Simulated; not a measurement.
Results of a calculation; reference values are marked as such.
Species: B II. Configuration: [He] 2s2. Level of theory: scalar-relativistic Kohn-Sham, PBEsol, spin-polarised, spherical densities, finite nucleus; Fermi nuclear charge, rms radius 2.406 fm (a radial shooting solver on a logarithmic mesh with Libxc functionals).

Normalised radial functions P(r) = r R(r), r in bohr:

r            1s       2s
0.01848  0.3504   0.0834
0.02275  0.4222   0.1005
0.02779  0.5028   0.1196
0.03421  0.5995   0.1425
0.04179  0.7051   0.1673
0.05145  0.8274   0.1959
0.06284  0.9550   0.2254
0.07737  1.0944   0.2570
0.0945   1.2287   0.2862
0.1164   1.3597   0.3126
0.1421   1.4656   0.3301
0.1736   1.5389   0.3351
0.2137   1.5653   0.3208
0.261    1.5304   0.2820
0.3214   1.4236   0.2097
0.3925   1.2549   0.1058
0.4833   1.0250  -0.0372
0.5903   0.7772  -0.2017
0.7268   0.5255  -0.3861
0.8877   0.3207  -0.5563
1.093    0.1658  -0.6984
1.335    0.0740  -0.7724
1.644    0.0256  -0.7635
2.007    0.0071  -0.6713
2.452    0.0015  -0.5193
3.019    0.0002  -0.3414
3.687    0.0000  -0.1936
4.54     0.0000  -0.0876
5.545    0.0000  -0.0322

1s: eigenvalue -192.53 eV, 0 radial nodes, <r> = 0.330 bohr, 90 % of the charge inside 0.593 bohr. 2s: eigenvalue -19.378 eV, 1 radial node at r = 0.460 bohr, <r> = 1.78 bohr, 90 % of the charge inside 2.79 bohr.

Timing: the run behind this took 0.04 s on one thread (processor not recorded).
